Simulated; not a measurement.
Es XLV, 55 electrons, occupied as [Kr] 4d10 4f9. All-electron calculation, Dirac Kohn-Sham, relativistic LDA (MacDonald-Vosko exchange, VWN5 correlation), spin-unpolarised, spherical densities, finite nucleus; open shells fill j = l - 1/2 first; Fermi nuclear charge, rms radius 5.85 fm (estimated from 0.836 A^(1/3) + 0.57 fm). Program: a radial shooting solver on a logarithmic mesh with Libxc functionals.

Radial electron density D(r) = 4 pi r^2 rho(r):

| r (bohr) | D(r) (e/bohr) |
|---|---|
| 0.0008225 | 26.64 |
| 0.001046 | 35.74 |
| 0.001329 | 47.31 |
| 0.00169 | 61.60 |
| 0.002148 | 78.61 |
| 0.002731 | 97.83 |
| 0.003472 | 118.0 |
| 0.004413 | 137.0 |
| 0.00561 | 151.7 |
| 0.007132 | 159.1 |
| 0.009067 | 157.4 |
| 0.01153 | 148.5 |
| 0.01465 | 139.5 |
| 0.01863 | 140.4 |
| 0.02387 | 157.8 |
| 0.03035 | 182.3 |
| 0.03858 | 193.7 |
| 0.04904 | 179.6 |
| 0.06234 | 159.3 |
| 0.07925 | 165.5 |
| 0.1007 | 186.9 |
| 0.1281 | 171.8 |
| 0.1628 | 124.4 |
| 0.207 | 109.9 |
| 0.2631 | 121.2 |
| 0.3345 | 93.57 |
| 0.4252 | 39.68 |
| 0.5406 | 8.313 |
| 0.6872 | 0.7571 |
| 0.8736 | 0.02519 |

D(r) has 4 maxima, at r = 0.00766, 0.0380, 0.107, 0.261 bohr, and minima at 0.0164, 0.0670, 0.196 bohr, inside which lie 2.12, 10.82, 30.46 electrons.

Run time: the run behind this took 0.12 s on one thread (processor not recorded).
